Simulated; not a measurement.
[Mn(bpy)2]2+ (C₂₀H₁₆MnN₄²⁺). The state is a sextet with charge 2. Geometry r2SCAN-D4/def2-SVP, basis def2-TZVP.

```
atom    x (Å)    y (Å)    z (Å)
 Mn1  -0.0016   0.0010  -0.0010
  N2   0.4222   0.9250   1.8416
  C3   0.3294   0.3475   3.0539
  C4   0.6262   1.0291   4.2311
  C5   1.0343   2.3617   4.1399
  C6   1.1318   2.9635   2.8838
  C7   0.8191   2.2224   1.7387
  C8   0.8936   2.7759   0.3644
  C9   1.2865   4.0896   0.0851
 C10   1.3288   4.5273  -1.2401
 C11   0.9780   3.6451  -2.2643
 C12   0.5959   2.3514  -1.9195
 N13   0.5542   1.9265  -0.6430
 H14   0.0054  -0.6985   3.0783
 H15   0.5376   0.5222   5.1946
 H16   1.2762   2.9324   5.0405
 H17   1.4500   4.0039   2.8066
 H18   1.5599   4.7741   0.8890
 H19   1.6345   5.5519  -1.4686
 H20   0.9982   3.9487  -3.3135
 H21   0.3125   1.6264  -2.6901
 N22  -1.7671  -1.0290  -0.5023
 C23  -3.0206  -0.5564  -0.3720
 C24  -4.1413  -1.3024  -0.7270
 C25  -3.9467  -2.5882  -1.2363
 C26  -2.6475  -3.0813  -1.3727
 C27  -1.5636  -2.2800  -0.9971
 C28  -0.1505  -2.7180  -1.1056
 C29   0.2300  -3.9731  -1.5934
 C30   1.5852  -4.3022  -1.6613
 C31   2.5379  -3.3717  -1.2407
 C32   2.0936  -2.1408  -0.7655
 N33   0.7880  -1.8207  -0.6987
 H34  -3.1263   0.4564   0.0316
 H35  -5.1413  -0.8802  -0.6050
 H36  -4.8002  -3.2067  -1.5268
 H37  -2.4896  -4.0847  -1.7701
 H38  -0.5184  -4.6960  -1.9206
 H39   1.8925  -5.2804  -2.0409
 H40   3.6075  -3.5906  -1.2779
 H41   2.8056  -1.3811  -0.4251
```

```
run  HOMO (eV)  LUMO (eV)
  A     -12.24      -9.31
  B     -13.37      -8.56
  C     -11.82      -9.53
  D     -14.02      -7.56
```

Single mean-field runs in def2-TZVP are fitted with def2-universal-jkfit.

HOMO and LUMO are taken over both spins.

The runs used BHLYP, PBE, PBE0, r2SCAN. Estimate which is which.

A r2SCAN (0 % exact exchange); B PBE0 (25 % exact exchange); C PBE (0 % exact exchange); D BHLYP (50 % exact exchange). Exact exchange lowers occupied and raises empty levels; among semilocal functionals meta-GGAs tend to open the gap a little, and such runs are hard to tell apart. The gap grows from 2.29 eV (PBE) to 6.46 eV (BHLYP).

Timing: 4 timed runs behind this (inputs of 41 atoms) took 11 to 14 s of wall time each, on one NVIDIA H100 GPU, with 2 threads of AMD EPYC 7R13. Of these: r2SCAN-D4/def2-TZVP single point, 12 s. Launch command: `dft run in.yaml --threads 2 --pin off --events-out ev --progress --plain --max-ram 22528MiB --backend cuda --devices 0, --max-vram 18GiB`. The hosts and some GPUs were shared, so the times are rough. The program was a development build.
